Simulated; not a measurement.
Consider the ligand exchange at a B–C bond: `BC(N)=[Se]` + `COC(O)S` → `BSC(O)OC` + `NC=[Se]`.

Computed with an electronic-structure code on PBE0-D4/def2-TZVP structures; ΔE is electronic, products minus reactants. CCSD(T)/CBS is the MP2 limit (def2-TZVPP, def2-QZVPP) plus CCSD(T) − MP2 in def2-TZVPP, frozen cores. Functionals use def2-TZVPP. B3LYP here is the variant with VWN-RPA as its local correlation; programs differ in this. For Se outer-core shells are correlated without core-valence functions, which leaves a few kJ/mol of doubt a bond. Scalar relativity is left out up to krypton. Each species was taken in one conformer, which may not be the lowest. Close contacts that the SMILES don't draw, and that count in the energies: Se···B 2.27 Å in `BC(N)=[Se]`.

```csv
level,ΔE (kJ/mol)
PBE-D4,-45.7
B3LYP-D4,-54.7
ωB97X-V,-51.0
MP2/CBS(def2),-50.2
```

Problem. What does CCSD(T)/CBS give? (Estimate.)

Solution. The program gave: -52.0 kJ/mol. The listed levels differ from it by 6.3, -2.7, 1.0, 1.8 kJ/mol.

Largest T1 diagnostic among the species: 0.018.

In def2-TZVPP, CCSD(T) changes the Hartree–Fock value by +14.4 kJ/mol (the triples alone add −0.1 kJ/mol) and MP2 changes it by +16.2 kJ/mol.

CCSD(T)/CBS has its own doubt, a few kJ/mol and more with outer-core shells, so smaller differences from it don't rank the levels.

Wall-clock times of runs on species here (6 to 13 atoms): PBE-D4/def2-TZVPP single point (4 runs), 1.2 to 6 s each on 2 to 4 threads, plus one NVIDIA H100 GPU for one of the runs; PBE0-D4/def2-TZVP vibrational analysis (2 runs), 59 to 93 s each on 2 threads. They ran on various AMD EPYC, Arm Neoverse and Intel Xeon processors. The hosts and some GPUs were shared, and the program was a development build.
